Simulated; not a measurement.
Reactions of `[SiH3]C[Te][SiH3]`.

Isolated molecules relaxed with PBE0-D4/def2-TZVP; ΔE leaves out vibrations. CBS: MP2 limit from def2 TZ/QZ plus the TZ coupled-cluster correction, frozen cores. This one scheme is used for every species, atoms too. For atomizations the MP2-based limit and the directly extrapolated one differ by several kJ/mol either way, and by 10 to 25 for some Ge, Se and Sn compounds, so smaller differences from it don't rank the levels. Double bonds are as drawn, so ΔE can hold a change between cis and trans. DFT in def2-TZVPP. B3LYP here is the variant with VWN-RPA as its local correlation; programs differ in this. No spin–orbit coupling; open shells (•) take unrestricted orbitals. Spin–orbit coupling would lower the free atoms: a little for C, Si; strongly for Te. Elements past krypton have def2 core potentials. For As, Te outer-core shells are correlated without core-valence functions, so the limit isn't a true one: a few kJ/mol of doubt a bond, and 10 to 20 or more in all where bonds break to atoms. Scalar relativity is left out up to krypton. One conformer a species, not always the lowest. Close contacts that the SMILES don't draw, and that count in the energies: Te···B 2.46 Å in `BC[Te][SiH3]`.

```json
{"reaction": "`[SiH3]C[Te][SiH3]` → `C[SiH2][SiH2][TeH]`", "ωB97M-V (eV)": "-0.46", "PBE-D4 (eV)": "-0.59", "B3LYP-D4 (eV)": "-0.48", "B2PLYP (eV)": "-0.46", "CCSD(T)/CBS(def2) (eV)": "-0.43"}
{"reaction": "`[SiH3]C[Te][SiH3]` + `B/C=C/O` → `O/C=C/[SiH3]` + `BC[Te][SiH3]`", "ωB97M-V (eV)": "0.00", "PBE-D4 (eV)": "-0.08", "B3LYP-D4 (eV)": "0.05", "B2PLYP (eV)": "0.00", "CCSD(T)/CBS(def2) (eV)": "-0.06"}
{"reaction": "`[SiH3]C[Te][SiH3]` + arsine → `[SiH3]C[AsH2]` + `[SiH3][TeH]`", "ωB97M-V (eV)": "-0.08", "PBE-D4 (eV)": "-0.05", "B3LYP-D4 (eV)": "-0.05", "B2PLYP (eV)": "-0.10", "CCSD(T)/CBS(def2) (eV)": "-0.03"}
{"reaction": "`[SiH3]C[Te][SiH3]` → `C[Te][SiH2][SiH3]`", "ωB97M-V (eV)": "-0.04", "PBE-D4 (eV)": "-0.21", "B3LYP-D4 (eV)": "-0.11", "B2PLYP (eV)": "-0.09", "CCSD(T)/CBS(def2) (eV)": "-0.07"}
{"reaction": "`[SiH3]C[Te][SiH3]` + `[OH][AlH][SiH3]` → `[SiH3]C[O][AlH][SiH3]` + `[SiH3][TeH]`", "ωB97M-V (eV)": "0.77", "PBE-D4 (eV)": "0.77", "B3LYP-D4 (eV)": "0.74", "B2PLYP (eV)": "0.78", "CCSD(T)/CBS(def2) (eV)": "0.91"}
{"reaction": "`[SiH3]C[Te][SiH3]` → C• + 8 H• + 2 Si• + Te•", "ωB97M-V (eV)": "37.82", "PBE-D4 (eV)": "37.76", "B3LYP-D4 (eV)": "37.87", "B2PLYP (eV)": "37.28", "CCSD(T)/CBS(def2) (eV)": "38.13"}
```

Largest T1 diagnostic: 0.014, for `[SiH3]C[O][AlH][SiH3]`.

Wall-clock times of runs on species here (4 to 14 atoms): PBE-D4/def2-TZVPP single point (11 runs), 0.35 to 3.8 s each on 2 to 4 threads; PBE0-D4/def2-TZVPP single point (11 runs), 0.35 to 5.5 s each on 2 to 4 threads; B97M-V/def2-TZVPP single point (8 runs), 1 to 16 s each on 2 to 4 threads; wB97M-V/def2-TZVPP single point (11 runs), 1.1 to 20 s each on 2 to 4 threads; PBE0-D4/def2-TZVP vibrational analysis (8 runs), 4.7 s to 3.7 min each on 2 to 4 threads; CCSD(T)/def2-TZVPP single point (11 runs), 0.95 s to 18 min each on 2 to 4 threads, plus one NVIDIA H100 GPU for one of the runs. They ran on various AMD EPYC, Arm Neoverse and Intel Xeon processors (where recorded). Some hosts and some GPUs were shared with other jobs. The program was a development build.
